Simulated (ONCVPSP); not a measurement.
# Fr: one change to an ONCV potential, before and after

ONCVPSP 4.0.1 input, shortened (lines: element, Z, core and valence counts, functional; n l f; lmax; l rc ep ncon nbas qcut; lloc lpopt rc5 dvloc0; l nproj debl; icmod fcfact rcfact), LDA (Perdew-Zunger), scalar-relativistic:

```
  Fr 87.00   13    4        3      upf
    1    0    2.00
    2    0    2.00
    2    1    6.00
    3    0    2.00
    3    1    6.00
    3    2   10.00
    4    0    2.00
    4    1    6.00
    4    2   10.00
    4    3   14.00
    5    0    2.00
    5    1    6.00
    5    2   10.00
    6    0    2.00
    6    1    6.00
    6    2    0.50
    7    0    0.50
    2
    0    3.25    0.00    4    9    4.60
    1    3.75    0.00    4    7    3.30
    2    4.00    0.00    4    7    2.80
    4    5    2.80    2.00
    0    2    1.90
    1    2    0.90
    2    3    2.10
    3    5.00    1.35
```

All-electron outer shells of the reference configuration (LDA (Perdew-Zunger), scalar-relativistic, ld1.x):

```tsv
shell	level (eV)	outermost node (bohr)	outermost maximum (bohr)
5d	-57.98	0.47	0.91
6s	-28.97	0.88	1.58
6p	-12.61	1.01	1.93
7s	-2.50	2.11	4.47
6d	-0.51	1.29	4.20
```

Change: d: qcut 1.6.

Cutoffs: the cutoffs (Ha) at which the residual kinetic energy of the hardest occupied pseudo-wave falls to 1 and 0.1 mHa per electron; they do not see the model core or the augmentation charge, which bear on the density cutoff. Errors are all-electron minus pseudo energies relative to the spin-unpolarised reference configuration.

Problem. What does the change do?

Solution. The potential gets harder (5.2 Ha and 6.8 Ha → 5.2 Ha and 9.0 Ha); of the 3 tests that both files solve, the error grows in 1 and shrinks in 0 by more than 15 % and 0.3 meV (median size 0.5 → 0.8 meV); the range in which the d phases agree narrows (upper end at the end of the scan → 0.8); neither file shows a bound ghost.

| quantity | base | changed |
| --- | --- | --- |
| cutoff, loose | 5.2 Ha | 5.2 Ha |
| cutoff, tight | 6.8 Ha | 9.0 Ha |
| loose cutoff by channel | s 5.2 Ha, p 3.3 Ha, d 2.2 Ha | s 5.2 Ha, p 3.3 Ha, d 3.1 Ha |
| bound ghosts | none | none |
| GHOST(+) flags under 300 eV | none | none |
| tests with a reliable result | 3 of 4 | 3 of 4 |
| error for 6s2 6p6 6d0 7s1, meV [ΔE -1.00 eV] | +0.5 | +0.6 |
| error for 6s2 6p6 6d0 7s0, meV [ΔE 3.19 eV] | +0.5 | +0.9 |
| error for 6s2 6p6 6d0 7s0.5, meV [ΔE 0.63 eV] | +0.6 | +0.8 |
| s: phases at 3.31 bohr within 0.05 rad from the reference energy up to (Ha; the scan ends near 5) | 2.4 | 2.4 |
| p: phases at 3.82 bohr within 0.05 rad from the reference energy up to (Ha; the scan ends near 5) | 2.0 | 2.0 |
| d: phases at 4.05 bohr within 0.05 rad from the reference energy up to (Ha; the scan ends near 5) | to the end of the scan | 0.8 |
| rms error of d²Exc/dni dnj with the model core, mHa | 0.31 | 0.31 |

Run times: of two timed runs behind this, the shorter took 5.7 s of wall time and the longer 5.8 s, on one thread (processor not recorded).
